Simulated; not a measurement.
Species: the nitrogen ion N2+. Configuration: [He] 2s2 2p1.

Calculated with a radial shooting solver on a logarithmic mesh with Libxc functionals: scalar-relativistic Kohn-Sham, LDA (Slater exchange, Perdew-Wang correlation), spin-polarised, spherical densities, finite nucleus; open shells are filled with parallel spins first; Fermi nuclear charge, rms radius 2.5582 fm.

Energy parts (eV):
part                     energy
total                 -1428.779
kinetic                1424.198
electron-nucleus      -3206.497
Hartree                 497.884
exchange-correlation   -144.365

Orbitals (lengths in bohr, moments of r in powers of bohr; <r^-3> diverges for s and p1/2; r(max) is where P^2 peaks):
orbital,occ.,eigenvalue (eV),r(max),<r^4>,<r>,<r^-3>
1s up,1,-420.9093,0.1492,0.01370,0.2311,-
1s down,1,-419.9754,0.1490,0.01354,0.2306,-
2s up,1,-49.8379,0.9551,4.648,1.169,-
2s down,1,-47.6183,0.9642,4.993,1.187,-
2p up,1,-38.6164,0.8474,5.033,1.124,4.839
2p down,0,-36.2716,0.8620,5.667,1.152,4.653
3s up,0,-13.1374,3.006,249.1,3.341,-
3s down,0,-12.7674,3.075,271.8,3.416,-
3p up,0,-10.6122,3.221,363.2,3.615,0.8092
3p down,0,-10.2704,3.323,406.5,3.721,0.7753

The highest occupied level is 2p up at -38.616 eV. The density falls to 0.001 e/bohr^3 at r = 2.68 bohr. Summed over all electrons, <r^2> = 4.994 bohr^2, which gives a Langevin (diamagnetic) susceptibility term of -3.95 x 10^-6 cm^3/mol. The spin density at the nucleus is -0.0399 e/bohr^3 (1s -0.3094, 2s 0.2695). Spin moment in Bohr magnetons: 1.

Run time: the calculation behind this needed 0.06 s (wall time) on one thread of Arm Neoverse V2. The host was shared with other jobs.
